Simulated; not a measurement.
Reaction (substitution at a C–Si bond): `C[Si](C)(S)S` + `[CH3][SbH][SH]` → `C[S][SbH][CH3]` + `C[SiH](S)S`

Program: an electronic-structure code. Geometries: PBE0-D4/def2-TZVP. ΔE: electronic, gas phase. CBS: MP2 limit from def2 TZ/QZ plus the TZ coupled-cluster correction, frozen cores. Functionals use def2-TZVPP. B3LYP here is the variant with VWN-RPA as its local correlation; programs differ in this. Elements past krypton have def2 core potentials. For Sb outer-core shells are correlated without core-valence functions, which leaves a few kJ/mol of doubt a bond. One conformer a species, not always the lowest.

| level | ΔE (kcal/mol) |
| --- | --- |
| PBE0-D4 | 14.2 |
| B3LYP | 13.2 |

Question: What does CCSD(T)/CBS give? (Best estimate.)

Answer: the program gave: +14.2 kcal/mol. The listed levels differ from it by 0.0, -1.0 kcal/mol.

Largest T1 diagnostic among the species: 0.012.

The D4 term adds +0.8 kcal/mol with B3LYP and +0.5 kcal/mol with PBE0; it sums over pairs of atoms, weighted by their polarisabilities, and B3LYP, whose exchange is more repulsive, gets the larger term. In def2-TZVPP, CCSD(T) changes the Hartree–Fock value by +0.9 kcal/mol (the triples alone add −0.2 kcal/mol) and MP2 changes it by +1.0 kcal/mol.

CCSD(T)/CBS has its own doubt, a few kJ/mol and more with outer-core shells, so smaller differences from it don't rank the levels.

Wall-clock times of runs on species here (8 to 13 atoms): PBE0-D4/def2-TZVPP single point (4 runs), 2 to 7 s each; PBE0-D4/def2-TZVP relaxation (4 runs), 12 to 40 s each; CCSD(T)/def2-TZVPP single point (4 runs), 95 s to 8.5 min each; PBE0-D4/def2-TZVP vibrational analysis (3 runs), 2 to 4 min each. They ran on 2 to 4 threads of various AMD EPYC and Arm Neoverse processors. The hosts were shared, and the program was a development build.
